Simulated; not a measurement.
Bk, configuration [Rn] 5f9 7s2. Method: Dirac Kohn-Sham, PBE, spin-unpolarised, spherical densities, finite nucleus; open shells are shared between the two j in proportion to 2j + 1; Fermi nuclear charge, rms radius 5.82 fm (estimated from 0.836 A^(1/3) + 0.57 fm); computed with a radial shooting solver on a logarithmic mesh with Libxc functionals.

X-ray form factor f0, the Fourier transform of the density (f0(0) = 97):

sin(theta)/lambda (1/angstrom),f0 (electrons)
0.05,95.406
0.1,91.629
0.15,87.075
0.2,82.325
0.25,77.599
0.3,73.067
0.4,65.018
0.5,58.411
0.6,52.954
0.8,44.373
1,37.898
1.25,31.653
1.5,26.637
2,19.328

The calculation behind this needed 0.16 s of wall time on one thread (processor not recorded).
